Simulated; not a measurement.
Charge is removed step by step from the 7s1/2 level of Fl, starting from [Rn] 5f14 6d10 7s2 7p2. All-electron calculation, Dirac Kohn-Sham, PBE, spin-unpolarised, spherical densities, finite nucleus; open shells fill j = l - 1/2 first; Fermi nuclear charge, rms radius 6.1 fm (estimated from 0.836 A^(1/3) + 0.57 fm). Program: a radial shooting solver on a logarithmic mesh with Libxc functionals.

[
 {"removed (e)": "0", "E - E(0) (eV)": "0.000", "eigenvalue (eV)": "-13.188", "E minus straight line (eV)": "0.000"},
 {"removed (e)": "0.1", "E - E(0) (eV)": "1.361", "eigenvalue (eV)": "-14.036", "E minus straight line (eV)": "-0.396"},
 {"removed (e)": "0.2", "E - E(0) (eV)": "2.807", "eigenvalue (eV)": "-14.895", "E minus straight line (eV)": "-0.707"},
 {"removed (e)": "0.3", "E - E(0) (eV)": "4.340", "eigenvalue (eV)": "-15.765", "E minus straight line (eV)": "-0.931"},
 {"removed (e)": "0.4", "E - E(0) (eV)": "5.961", "eigenvalue (eV)": "-16.645", "E minus straight line (eV)": "-1.068"},
 {"removed (e)": "0.5", "E - E(0) (eV)": "7.670", "eigenvalue (eV)": "-17.534", "E minus straight line (eV)": "-1.116"},
 {"removed (e)": "0.6", "E - E(0) (eV)": "9.468", "eigenvalue (eV)": "-18.433", "E minus straight line (eV)": "-1.075"},
 {"removed (e)": "0.7", "E - E(0) (eV)": "11.357", "eigenvalue (eV)": "-19.340", "E minus straight line (eV)": "-0.944"},
 {"removed (e)": "0.8", "E - E(0) (eV)": "13.336", "eigenvalue (eV)": "-20.255", "E minus straight line (eV)": "-0.721"},
 {"removed (e)": "0.9", "E - E(0) (eV)": "15.408", "eigenvalue (eV)": "-21.178", "E minus straight line (eV)": "-0.407"},
 {"removed (e)": "1", "E - E(0) (eV)": "17.572", "eigenvalue (eV)": "-22.109", "E minus straight line (eV)": "0.000"}
]

Removing the whole electron costs 17.572 eV by Delta-SCF, against 13.188 eV from minus the eigenvalue at the starting occupation. Slater's transition state (half an electron removed) gives 17.534 eV. Integrating minus the eigenvalue over the occupation (Janak's theorem) gives 17.572 eV. The mean slope of the eigenvalue, de/dn, is 8.92 eV per electron.

Run times: 11 timed runs behind this took 0.18 to 0.19 s of wall time each (median 0.19 s), on one thread (processor not recorded).
